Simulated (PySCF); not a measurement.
# Field gradients at the hydrogen positions

Compound: Cu(NCMe)H, C2H4CuN (singlet state).
Structure used (PBE0-D3(BJ)/def2-SVP), in Å, numbered top down from 1:
```xyz
8
C2H4CuN angstrom
Cu    -0.0113    0.0074   -2.8073
N     -0.0178   -0.0054   -0.9277
C     -0.0061   -0.0045    0.2275
C      0.0063   -0.0047    1.6748
H      0.2711    0.9952    2.0482
H      0.7448   -0.7312    2.0439
H     -0.9872   -0.2783    2.0586
H      0.0002    0.0214   -4.3180
```

Level: PBE0/pcSseg-1 (pcSseg-2 on Cu) (PySCF, non-relativistic); Q(2H) = 0.00286 b; rigid geometry, the same for H and D, with no vibrational averaging.

**Question.** What are Vzz, η and χzz (234.96 MHz × Q × Vzz) at all hydrogens?

**Answer.** 
| atom | bonded to | bond length (Å) | Vzz (au) | η | χzz (kHz) |
| --- | --- | --- | --- | --- | --- |
| H5 | C4 | 1.100 | 0.2857 | 0.05 | 192 |
| H6 | C4 | 1.100 | 0.2856 | 0.05 | 192 |
| H7 | C4 | 1.100 | 0.2857 | 0.05 | 192 |
| H8 | Cu1 | 1.511 | 0.1173 | 0.00 | 79 |

**Question.** Average by the element that carries the hydrogen.

**Answer.** on C: 192 kHz over 3 positions, mean bond length 1.100 Å; on Cu: 79 kHz over 1 position, mean bond length 1.511 Å.

**Question.** Give the 2H NMR doublet splittings at H5 for a magnetic field along the z, y and x axes of the gradient: 3χ/2, 3χ(1 + η)/4, 3χ(1 − η)/4.

**Answer.** With |χ| = 192.0 kHz and η = 0.048: 288, 151 and 137 kHz, to first order and without motion.

Geometry: PBE0-D3(BJ)/def2-SVP; no solvent, vibrations or thermal averaging. With so small a basis the couplings can be 20 % off.

These values come from a run that also computed NMR shieldings. Hardware: one thread, Arm Neoverse V1 (shared host). Cost: 12 s.
